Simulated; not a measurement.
Results of a calculation; reference values are marked as such.
Pu+, 93 electrons, occupied as [Rn] 5f6 7s1. Level of theory: scalar-relativistic Kohn-Sham, PBE, spin-polarised, spherical densities, point nucleus; open shells are filled with parallel spins first (spin-orbit coupling, left out, can overturn this in heavy ions) (a radial shooting solver on a logarithmic mesh with Libxc functionals).

Normalised radial functions P(r) = r R(r), r in bohr:

r	6p down	5f up
0.001178	0.0029	0.0000
0.001622	0.0049	0.0000
0.002233	0.0080	0.0000
0.003076	0.0132	0.0000
0.004202	0.0213	0.0000
0.005786	0.0341	0.0000
0.007968	0.0533	0.0001
0.01097	0.0801	0.0002
0.01499	0.1124	0.0006
0.02065	0.1451	0.0018
0.02843	0.1603	0.0052
0.03915	0.1301	0.0143
0.05349	0.0339	0.0362
0.07366	-0.1163	0.0852
0.1014	-0.2186	0.1764
0.1397	-0.1290	0.3082
0.1908	0.1408	0.4259
0.2628	0.3087	0.4228
0.3619	0.0574	0.1857
0.4984	-0.3793	-0.2575
0.6809	-0.3733	-0.6902
0.9377	0.2100	-0.8995
1.291	0.7771	-0.8218
1.778	0.8440	-0.5882
2.43	0.5371	-0.3515
3.346	0.2109	-0.1736
4.608	0.0476	-0.0685
6.345	0.0052	-0.0196
8.669	0.0002	-0.0036
11.94	0.0000	-0.0003

6p down: eigenvalue -26.811 eV, 4 radial nodes at r = 0.0578, 0.164, 0.377, 0.851 bohr, <r> = 1.79 bohr, 90 % of the charge inside 2.60 bohr. 5f up: eigenvalue -9.153 eV, 1 radial node at r = 0.419 bohr, <r> = 1.39 bohr, 90 % of the charge inside 2.29 bohr.

Run time: the calculation behind this took 0.41 s of wall time on one thread of Arm Neoverse V1. The host was shared, so the time is rough.
